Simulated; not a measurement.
Reactions of `N#CC(F)(F)F`.

Program: an electronic-structure code. Geometries: PBE0-D4/def2-TZVP. ΔE: electronic, gas phase. CCSD(T)/CBS is the MP2 limit (def2-TZVPP, def2-QZVPP) plus CCSD(T) − MP2 in def2-TZVPP, frozen cores. This one scheme is used for every species. For Se outer-core shells are correlated without core-valence functions, which leaves a few kJ/mol of doubt a bond. Scalar relativity is left out up to krypton. Each species was taken in one conformer, which may not be the lowest.

(1) Order these by ΔE at CCSD(T)/CBS, lowest first. (Best estimate.)
A. `N#CC(F)(F)F` + `C[SeH]` → `C[Se]C#N` + trifluoromethane
B. `N#CC(F)(F)F` + `OCF` → `N#COCF` + trifluoromethane
C. `N#CC(F)(F)F` + H₂ → trifluoromethane + `C#N`

Largest T1 diagnostic: 0.014, for `C#N`.

Answers

(1) C (-0.94 eV), A (-0.49 eV), B (+0.32 eV).

Wall-clock times of runs on species here: PBE0-D4/def2-TZVP vibrational analysis (7 runs), 0.15 to 85 s each. They ran on 2 to 4 threads of Arm Neoverse V2 (where recorded). Some shared hosts; development build.
